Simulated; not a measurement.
C₃H₇B, SMILES C=CBC.

Geometry: B3LYP-D3(BJ)/def2-SVP. The structure was generated by enumeration, and PubChem lists no compound with its InChIKey, so it may never have been made. One conformer was computed; it need not be the lowest.

Two levels are set side by side: PBE/def2-SVPD and CAM-B3LYP/def2-SVPD. Energy differences of separate SCF runs at the same geometry; the states with an electron removed or added have multiplicity 2 and 2. Differences are taken from unrounded values.

```json
[
 {"quantity": "vertical ionisation energy (eV)", "PBE": "10.35"},
 {"quantity": "vertical singlet–triplet gap (eV)", "PBE": "3.67"}
]
```

Q: These are the PBE values. What does CAM-B3LYP give? (Estimate from the structure and the level; the computed values follow.)

A: 
```json
[
 {"quantity": "vertical ionisation energy (eV)", "CAM-B3LYP": "10.54", "PBE minus CAM-B3LYP": "-0.19"},
 {"quantity": "vertical singlet–triplet gap (eV)", "CAM-B3LYP": "3.64", "PBE minus CAM-B3LYP": "0.03"}
]
```

Here PBE gives about what the other level gives.
